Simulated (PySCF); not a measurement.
**Radial density of At- (astatine, charge -1)**

B3LYP, [Rn], closed-shell 1S. Calculation: PySCF 2.14, in def2-QZVPPD with the def2 core potential (60 electrons) (8s7p5d4f1g, 91 functions); scalar relativity through the core potential. This is the valence pseudo-density: the core potential removes the inner electrons and smooths the orbitals near the nucleus.

```
r (bohr)  4πr²ρ (e/bohr)
 0.00475       1.156e-05
 0.00799       2.846e-05
  0.0134       6.112e-05
  0.0226       0.0001152
  0.0380       0.0001800
  0.0640       0.0003179
   0.108        0.001292
   0.181         0.01280
   0.304          0.2833
   0.512           7.162
   0.861           24.16
    1.45           9.053
    2.44           3.565
    4.10          0.8073
    6.89         0.05683
    11.6        0.001305
```

Energies and moments cover only the electrons outside the core potential. Spin-orbit coupling, which splits the p, d and f shells strongly at this Z, is absent.
